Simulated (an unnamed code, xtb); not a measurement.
**Two isomers of C3H7FOSi**

Structure a is `C[Si@@H](F)CC=O`, a singlet and structure b is `C[Si](C)(F)C=O`, a singlet. Both are isolated molecules in the gas phase, relaxed with B3LYP/def2-SVP; the shapes shown needn't be the lowest conformers.

a (Å):

```xyz
13

C    -0.6882   -1.4808    0.1611
C     0.1981    0.8645    2.0023
C     1.4821    1.0668    1.2493
F     0.7646   -1.8651    2.5902
O     1.5500    1.2809    0.0624
Si   -0.4034   -0.9356    1.9200
H     0.1862   -1.2502   -0.4675
H    -0.8844   -2.5638    0.1106
H    -1.5579   -0.9560   -0.2679
H    -1.6168   -1.0758    2.7703
H     0.3083    1.1468    3.0621
H    -0.5981    1.4718    1.5374
H     2.4137    0.9668    1.8665
```

b (Å):

```yaml
atoms:
  - { symbol: C, position_ang: [0.6955, -0.1054, 2.4455] }
  - { symbol: C, position_ang: [-1.6896, 0.7689, 0.6117] }
  - { symbol: C, position_ang: [1.2148, 1.5233, -0.1291] }
  - { symbol: F, position_ang: [0.2532, -1.1807, -0.1685] }
  - { symbol: O, position_ang: [1.2623, 2.6391, 0.3482] }
  - { symbol: Si, position_ang: [0.0879, 0.1996, 0.7048] }
  - { symbol: H, position_ang: [1.7023, -0.5529, 2.4407] }
  - { symbol: H, position_ang: [0.0214, -0.7851, 2.9915] }
  - { symbol: H, position_ang: [0.7484, 0.8472, 2.9975] }
  - { symbol: H, position_ang: [-1.7860, 1.7744, 1.0527] }
  - { symbol: H, position_ang: [-2.0348, 0.8204, -0.4333] }
  - { symbol: H, position_ang: [-2.3578, 0.0850, 1.1597] }
  - { symbol: H, position_ang: [1.8257, 1.2792, -1.0468] }
```

Which of the two would you expect CCSD(T)/def2-SVP + ΔMP2/def2-TZVPP electronic energies to favour?

Structure a; the calculation gives E(b) − E(a) = +2.0 kcal/mol.

Level by level:

```csv
level,geometry,E(b) − E(a) (kcal/mol),departure from the last row (kcal/mol),"job, with rough time for the two"
GFN2-xTB,GFN2-xTB,+19.0,+17.0,optimisation
HF/STO-3G,GFN2-xTB,−6.8,−8.8,"single point, 0.38 s"
r2SCAN-D4/def2-SVP,GFN2-xTB,+3.4,+1.4,"single point, 3.4 s"
B3LYP/def2-SVP,B3LYP/def2-SVP,+2.5,+0.5,"optimisation, 64 s"
HF/def2-SVP,B3LYP/def2-SVP,+3.7,+1.7,part of the CCSD(T) run
MP2/def2-SVP,B3LYP/def2-SVP,+3.6,+1.6,part of the CCSD(T) run
CCSD(T)/def2-SVP,B3LYP/def2-SVP,+3.2,+1.2,single point
CCSD(T)/def2-SVP + ΔMP2/def2-TZVPP,B3LYP/def2-SVP,+2.0,,"single point, 41 s"
```

As drawn, b has 1 C–Si, 1 C–H in place of 1 C–C, 1 Si–H.

HF/STO-3G puts the two in the other order. The largest departure from CCSD(T)/def2-SVP + ΔMP2/def2-TZVPP is that of GFN2-xTB, 17.0 kcal/mol. The last row adds to CCSD(T) the change of the MP2 difference between the two basis sets, here −1.2 kcal/mol.

With thermal terms from frequencies at re-optimised GFN2-xTB minima (ideal gas, soft modes damped towards free rotors, one conformer each, 298.15 K, 1 atm): on the last row, ΔE + ΔZPE = +2.2, ΔH = +2.8, ΔG = +1.6 kcal/mol.

The correlated steps freeze 10 core orbitals. Mirror images aren't counted in ΔG. Programs: unnamed code, xtb 6.7.1; the last row on 2 threads of Intel(R) Xeon(R) 6975P-C (Granite Rapids) on a shared host.
